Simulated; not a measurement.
A nudged elastic band was laid between two geometries of CH$_{5}$AlBN (9 atoms, charge 0, multiplicity 1).

Computed with an electronic-structure code, RKS PBE0-D4/def2-SVP.

```
movable images  : 5
climbing image  : yes
spring          : 5.0 eV/Å²
optimiser       : quadratic models (default)
start path      : through a guess of the saddle point
force threshold : 0.05 eV/Å
iteration limit : 26
end points      : relaxed
```

Initial state:

```xyz
9
Properties=species:S:1:pos:R:3
B -0.304 1.096 -1.114
N -0.191 0.250 -0.011
C 0.702 -0.966 0.144
Al -0.436 -0.466 1.599
H 0.364 0.898 -2.111
H -1.077 2.032 -1.062
H 0.465 -1.792 -0.544
H 1.779 -0.743 0.121
H -1.214 -0.356 2.960
```

Final state:

```xyz
9
Properties=species:S:1:pos:R:3
B -0.304 1.096 -1.113
N -0.193 0.249 -0.011
C 0.701 -0.966 0.143
Al -0.436 -0.467 1.600
H -1.078 2.031 -1.063
H 0.366 0.899 -2.109
H 0.467 -1.792 -0.545
H 1.778 -0.741 0.122
H -1.214 -0.355 2.961
```

Q: What changes between the two ends?

A: No bond is made or broken. The dihedral H6–B1–N2–C3 goes from -180 to 0°. The two ends are copies of one structure, up to a mirror image or an exchange of like atoms.

Q: What energy profile does the band end with?

A: It converged. The highest image is number 2 of 0 to 6, 0.75 eV above the ends, which have the same energy within 2 meV. A vibrational analysis at the climbing image gives one clearly imaginary mode, 257i cm⁻¹: a first-order saddle point.

```csv
image,path coordinate (Å),energy (eV),dihedral H6–B1–N2–C3 (°)
0,0.00,0.00,-180
1,1.33,0.43,-135
2,2.66,0.75,-78
3,3.24,0.61,-53
4,3.82,0.28,-29
5,4.40,0.05,-8
6,4.98,0.00,0
```

Q: What is the geometry of the highest image?

A: 
```xyz
9
Properties=species:S:1:pos:R:3
B -0.180 0.940 -1.103
N -0.545 0.375 0.145
C 0.640 -0.665 0.153
Al -0.661 -0.598 1.570
H -0.755 0.628 -2.131
H 0.752 1.726 -1.162
H 0.599 -1.411 -0.656
H 1.643 -0.213 0.239
H -1.404 -0.829 2.928
```

Q: What are the harmonic wavenumbers there?

A: 257i, 159, 290, 443, 494, 600, 648, 730, 848, 942, 972, 1036, 1077, 1214, 1393, 1460, 2026, 2498, 2575, 3060, 3143 cm⁻¹.

Time of the run: 9.9 min on 1 thread of Intel(R) Xeon(R) Platinum 8259CL CPU @ 2.50GHz (Skylake/Cascade Lake), with other jobs on the host, peak memory 0.19 GiB.
